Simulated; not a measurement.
Reactions of CH₇AlSiTe (`[CH3][AlH][Te][SiH3]`).

Calculated with an electronic-structure code (gas phase, PBE0-D4/def2-TZVP geometries, no zero-point term in ΔE). CCSD(T)/CBS is the MP2 limit (def2-TZVPP, def2-QZVPP) plus CCSD(T) − MP2 in def2-TZVPP, frozen cores. This one scheme is used for every species, atoms too. Open shells (•) are unrestricted, without spin–orbit coupling. Spin–orbit coupling would lower the free atoms: a little for Al, C, Si; strongly for Te. def2 core potentials past Kr. For Te outer-core shells are correlated without core-valence functions, so the limit isn't a true one: a few kJ/mol of doubt a bond, and 10 to 20 or more in all where bonds break to atoms. One conformer a species, not always the lowest.

Question: Order these by ΔE at CCSD(T)/CBS, lowest first. (Best estimate.)
A. `[CH3][AlH][Te][SiH3]` + `FCS` → `[CH3][AlH][S]CF` + `[SiH3][TeH]`
B. `[CH3][AlH][Te][SiH3]` + `NBO` → `[CH3][AlH][O]BN` + `[SiH3][TeH]`
C. `[CH3][AlH][Te][SiH3]` + `O[SiH3]` → `[CH3][AlH][O][SiH3]` + `[SiH3][TeH]`
D. `[CH3][AlH][Te][SiH3]` → Al• + C• + 7 H• + Si• + Te•
E. `[CH3][AlH][Te][SiH3]` + H₂ → `[SiH3][TeH]` + `[CH3][AlH2]`
F. `[CH3][AlH][Te][SiH3]` + `C=O` → `O=C[Te][SiH3]` + `[CH3][AlH2]`
G. `[CH3][AlH][Te][SiH3]` → `[SiH3][CH2][AlH][TeH]`

Answer: C (-7.7 kcal/mol), B (-2.4 kcal/mol), A (+4.2 kcal/mol), G (+12.6 kcal/mol), E (+28.7 kcal/mol), F (+33.2 kcal/mol), D (+809.9 kcal/mol).

Largest T1 diagnostic: 0.018, for Al•.

Wall times of runs on species here (2 to 12 atoms): PBE0-D4/def2-TZVPP single point (13 runs), 0.05 to 6 s each on 2 to 4 threads; PBE0-D4/def2-TZVP vibrational analysis (8 runs), 0.15 s to 3.6 min each on 2 threads. The processor was Arm Neoverse V1 (where recorded). Some hosts were shared, and the program was a development build.
